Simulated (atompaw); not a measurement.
## Ac: PAW (atompaw) pseudisation with PBE, scalar-relativistic reference atom.

The input file (atompaw 4.2.0.5):

```
Ac 89
GGA-PBE scalarrelativistic loggrid 2001 logderivrange -8 5 326
7 7 6 5 0 0
7 0 1.5
7 1 0.5
6 2 1
5 3 0
0 0 0
c
c
c
c
c
v
v
c
c
c
c
v
v
c
c
v
v
c
v
3
3.00 2.45 3.00 1.75
n
n
n
y
4.05
n
custom rrkj gramschmidtortho besselshape
bessel
2.55
2.80
2.75
3.00
1.20
1.50
2.20
2.20
PWSCFOUT
UPFDX 0.0125d0 UPFXMIN -7.d0 UPFZMESH 89.d0
END
```

Command:

```bash
atompaw < Ac.input > Ac.log
```

The program printed (summary file):

```
Completed calculations for Ac (AE)

 Exchange-correlation type: GGA, Perdew-Burke-Ernzerhof

 Radial integration grid is logarithmic
 r0 =   7.7773785E-05 h =   6.9218669E-03   n =      2001 rmax =   8.0000000E+01

 Scalar relativistic calculation

 AEatom converged in  77 iterations
   nz     =  89.00
   delta  =       2.814616981180E-14

 All Electron Orbital energies:
  n  l      occupancy      energy
  1  0      2.0000000E+00 -7.8735701E+03
  2  0      2.0000000E+00 -1.4535434E+03
  3  0      2.0000000E+00 -3.6250404E+02
  4  0      2.0000000E+00 -9.0112624E+01
  5  0      2.0000000E+00 -1.9364232E+01
  6  0      2.0000000E+00 -3.0325491E+00
  7  0      1.5000000E+00 -3.1868652E-01
  2  1      6.0000000E+00 -1.2199758E+03
  3  1      6.0000000E+00 -2.9712686E+02
  4  1      6.0000000E+00 -6.8740398E+01
  5  1      6.0000000E+00 -1.2921888E+01
  6  1      6.0000000E+00 -1.5271584E+00
  7  1      5.0000000E-01 -1.0979296E-01
  3  2      1.0000000E+01 -2.3767202E+02
  4  2      1.0000000E+01 -4.6298705E+01
  5  2      1.0000000E+01 -5.9389752E+00
  6  2      1.0000000E+00 -2.0135284E-01
  4  3      1.4000000E+01 -2.2155517E+01
  5  3      0.0000000E+00 -4.2843632E-02

 Total energy
   Total                    :   -51407.65267796476837

 ---
 Completed calculations for Ac (SC)

 Exchange-correlation type: GGA, Perdew-Burke-Ernzerhof

 Radial integration grid is logarithmic
 r0 =   7.7773785E-05 h =   6.9218669E-03   n =      2001 rmax =   8.0000000E+01

 Scalar relativistic calculation

 SCatom converged in   5 iterations
   nz     =  89.00
   delta  =       1.353419378581E-14

 Valence Electron Orbital energies:
  n  l      occupancy      energy
   6  0      2.0000000E+00 -3.0325491E+00
   7  0      1.5000000E+00 -3.1868652E-01
   6  1      6.0000000E+00 -1.5271584E+00
   7  1      5.0000000E-01 -1.0979296E-01
   5  2      1.0000000E+01 -5.9389752E+00
   6  2      1.0000000E+00 -2.0135284E-01
   5  3      0.0000000E+00 -4.2843631E-02

 Total energy
   Total                    :   -51407.65267801041045
   Valence                  :    -1167.18285487359799

 PAW parameters:
       lmax =            3
         rc =    3.0072825035512536
        irc =         1527
   rc_shape =    2.4603336230189008
    rc_vloc =    3.0072825035512536
    rc_core =    1.7526215910897351
   Vloc: truncated form - Vps(r)=A.sin(qr)/r for r<rc
   Projector type: RRKJ pseudization + Gram-Schmidt ortho.
   Bessel compensation charge shape zeroed at   2.4603E+00

 Number of basis functions     8
 No.   n  nodes  l      Energy         Cp coeff         Occ
  1    6    5    0   -0.3032549E+01  0.1000000E+01  0.2000000E+01
  2    7    6    0   -0.3186865E+00  0.1057449E+01  0.1500000E+01
  3    6    4    1   -0.1527158E+01  0.1000000E+01  0.6000000E+01
  4    7    5    1   -0.1097930E+00  0.4479407E+00  0.5000000E+00
  5    5    2    2   -0.5938975E+01  0.1000000E+01  0.1000000E+02
  6    6    3    2   -0.2013528E+00  0.3723997E+00  0.1000000E+01
  7    5    1    3   -0.4284363E-01  0.1000000E+01  0.0000000E+00
  8  999    2    3    0.4050000E+01 -0.2343136E+01  0.0000000E+00

 Eigenvalues of overlap operator (in the basis of projectors):
    1        9.60172124E-02
    2        1.31001234E-01
    3        2.02276320E-01
    4        4.24834973E-01
    5        3.02650872E+00
    6        7.15539873E+00
    7        1.13007595E+01
    8        1.81438034E+01

 Orbital leakage outside PAW augmentation regions
   orb  is_core?  %out_of_sphere
   1 0    T           0.00
   2 0    T           0.00
   3 0    T           0.00
   4 0    T           0.00
   5 0    T           0.00
   6 0    F           1.21
   7 0    F          83.37
   2 1    T           0.00
   3 1    T           0.00
   4 1    T          -0.00
   5 1    T           0.00
   6 1    F           7.27
   7 1    F          95.80
   3 2    T           0.00
   4 2    T           0.00
   5 2    F           0.01
   6 2    F          55.95
   4 3    T           0.00
   5 3    F          17.48

 Summary of PAW energies
   Total valence energy     :  -1167.18285407622375
   Smooth energy            :    221.82332196037399
   One center               :  -1389.00617603659771
   Smooth kinetic           :    153.50974574427940
   Vloc energy              :     91.57724564260867
   Smooth exch-corr         :    -35.74894413709998
   One-center xc            :   -853.77965891763051
```

The run took about 60 s on one core of a shared server CPU.
